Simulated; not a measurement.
The same redistribution along the group Mg, Zn, Cd.

Calculated with an electronic-structure code (gas phase, PBE0-D4/def2-TZVP geometries, no zero-point term in ΔE). CCSD(T)/CBS adds triple-zeta CCSD(T) − MP2 to the extrapolated MP2 energy (def2 sets, frozen cores). def2 core potentials past Kr. For Cd, Mg outer-core shells are correlated without core-valence functions, which leaves a few kJ/mol of doubt a bond. Scalar relativity is left out up to krypton. Each species was taken in one conformer, which may not be the lowest.

| reaction | CCSD(T)/def2-SVP (kcal/mol) |
| --- | --- |
| `C[CH2][Mg][NH2]` + `C[SiH](F)S` → `C[CH2][Mg][CH3]` + `N[SiH](F)S` | 4.4 |
| `C[CH2][Zn][NH2]` + `C[SiH](F)S` → `C[CH2][Zn][CH3]` + `N[SiH](F)S` | -9.0 |
| `C[CH2][Cd][NH2]` + `C[SiH](F)S` → `C[CH2][Cd][CH3]` + `N[SiH](F)S` | -10.6 |

(1) Give the CCSD(T)/CBS values in the same order. (Best estimate.)

Largest T1 diagnostic: 0.014, for `C[CH2][Zn][NH2]`.

Results:

(1) Computed: 2.0, -6.6, -11.4 kcal/mol.

Wall-clock times of runs on species here: PBE0-D4/def2-TZVP vibrational analysis (8 runs), 81 s to 2.7 min each. They ran on 2 to 4 threads of various AMD EPYC, Arm Neoverse and Intel Xeon processors (where recorded), plus one NVIDIA H100 GPU for one of the runs. Some shared hosts and GPUs; development build.
